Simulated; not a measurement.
C2H8S2Si (`CSCS[SiH3]`). The species carries charge 0 and has multiplicity 1.

Z-matrix (Å, degrees):
```
C
S 1 1.794
H 1 1.091 2 110.5
H 1 1.091 2 111.2 3 -122.3
H 1 1.090 2 106.8 3 118.8
C 2 1.791 1 100.5 3 56.8
S 6 1.824 2 116.4 1 -61.8
H 6 1.092 2 110.9 1 59.4
H 6 1.091 2 105.6 1 176.6
Si 7 2.137 6 100.0 2 -44.3
H 10 1.486 7 103.4 6 -164.0
H 10 1.484 7 113.5 6 78.4
H 10 1.485 7 110.7 6 -45.9
```

(1) List the harmonic frequencies (cm⁻¹, unscaled) at PBE0-D4/def2-TZVP. (Estimate.)

(2) Is this a minimum?

(3) Give the ideal-gas thermochemistry at 298.15 K and 1 bar (rigid rotor, harmonic oscillator; point group C1, symmetry number 1).

(4) And at 400, 500, 600, 800 and 1000 K?

## Answers

(1) The program gave: 54, 115, 140, 159, 221, 247, 325, 506, 611, 621, 677, 731, 778, 828, 905, 931, 946, 972, 987, 1165, 1227, 1345, 1432, 1453, 1473, 2225, 2233, 2236, 3054, 3075, 3137, 3141, 3159.

(2) Yes, all 33 modes are real.

(3) Zero-point energy 245.9 kJ/mol; H(298) − E = 270.0 kJ/mol; entropy 376.3 J/(mol·K), of which translation 169.0, rotation 117.6, vibration 89.6; G(298) − E = 157.9 kJ/mol. Modes under 100 cm⁻¹ are hindered rotations or soft bends, so the harmonic entropy is rough.

(4) 
```
T (K)  H − E (kJ/mol)  S (J/mol/K)  G − E (kJ/mol)
  400           284.3        417.1           117.4
  500           300.6        453.5            73.9
  600           319.0        486.9            26.8
  800           360.1        546.0           -76.6
 1000           405.9        597.0          -191.0
```

Wall times of runs on this molecule (13 atoms): PBE0-D4/def2-TZVP relaxation, 47 s; PBE0-D4/def2-TZVP vibrational analysis, 3.1 min. They ran on 4 threads of Arm Neoverse V1 (where recorded). Some hosts were shared with other jobs. The program was a development build.
